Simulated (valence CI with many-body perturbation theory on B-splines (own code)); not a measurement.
## Questions on Fm50+

Computed by valence CI with perturbative core correlation (CI+MBPT): four valence electrons over a frozen Dirac-Fock core [Kr] 4d10, radial functions for each j: 7 s, 7 p, 7 d, 7 f, 4 g, 2 h, with the one-electron correlation potential Σ1 (screened to all orders), the two-electron term Σ2, the three-electron term Σ3, Breit, model QED; selected single and double excitations, second order for the rest, scaled by the run's own slope (own B-spline code, finite nucleus).

No measured spectrum was set against this ion. As an estimate, large intervals hold to a few tenths of a per cent, small ones and those within an open d or f shell to about a per cent. The list stops below the first excitations out of the core.

Levels are named by their leading jj configuration (3d3/2^4 stands for four electrons in 3d with j = 3/2), which in mixed levels can hold well under half, so a name can repeat and another be missing.

Rates and lifetimes use the calculated energies. Strong lines usually hold to 10 to 20 %, long lifetimes can be off by a factor of two.

(1) What is the ground level?

(2) How well does LS coupling describe the low levels?

(3) What is the ionisation energy?

(4) Name the longest-lived excited levels whose lifetime is computed, and their main decay.

Answers

(1) (4f5/2^4) J=4, composition 40 % 4f⁴ ⁵I + 39 % 4f⁴ ³H + 9 % 4f⁴ ¹G, g = 0.771.

(2) Among the lowest 20 levels the leading LS term, summed over configurations, holds 40 % on average. For single configurations the figures are 40 % in LS and 94 % in jj coupling. Terms mix most in the J = 4 level at 321630 cm⁻¹, where the leading one holds 23 %.

(3) 2729.2 eV; NIST lists 2680 ± 140 eV (theoretical).

(4) (4f5/2^4) J=2 at 50554 cm⁻¹ lives 26.8 s, mostly by E2 to (4f5/2^4) J=4; (4f5/2^3 4f7/2) J=8 at 212880 cm⁻¹ lives 689 ms, mostly by M1 to (4f5/2^3 4f7/2) J=7; (4f5/2^4) J=0 at 158080 cm⁻¹ lives 136 ms, mostly by E2 to (4f5/2^4) J=2.

The calculation behind this needed 2.3 min on one thread of Intel Xeon at 2.3 GHz. The host was shared with other jobs, which can slow a run.
